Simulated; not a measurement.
Results of a calculation; reference values are marked as such.
All-electron atom: Kr3+ in [Ar] 3d10 4s1.5 4p3 4d0.5 (fractional occupations, a model configuration). Level of theory: scalar-relativistic Kohn-Sham, PBE, spin-polarised, spherical densities, point nucleus; open shells are filled with parallel spins first (a radial shooting solver on a logarithmic mesh with Libxc functionals).

Normalised radial functions P(r) = r R(r), r in bohr:

```
   r/bohr * 3p down, o 4p up (the largest magnitude, 1.48, reaches the edge; | marks zero, & curves that meet)
 0.004173                             &
 0.005521                             &
 0.007247                             &
 0.009513                             o*
  0.01259                             o*
  0.01652                             |o*
  0.02169                             |o *
  0.02846                             | o  *
  0.03766                             | o    *
  0.04943                             |  o      *
  0.06489                             |   o        *
  0.08585                             |    o        *
   0.1127                             |    o        *
   0.1479                             |  o      *
   0.1957                             o*
   0.2569                  *      o   |
   0.3372       *              o      |
   0.4461  *                   o      |
   0.5856     *                    o  |
   0.7686             *               |   o
    1.017                     *       |           o
    1.335                          *  |               o
    1.752                            *|              o
    2.318                             *         o
    3.043                             *   o
    3.994                             *o
    5.285                             &
    6.937                             &
```

3p down: eigenvalue -237.36 eV, 1 radial node at r = 0.200 bohr, <r> = 0.539 bohr, 90 % of the charge inside 0.821 bohr. 4p up: eigenvalue -46.313 eV, 2 radial nodes at r = 0.194, 0.667 bohr, <r> = 1.64 bohr, 90 % of the charge inside 2.40 bohr.

The run behind this took 0.2 s on one thread (processor not recorded).
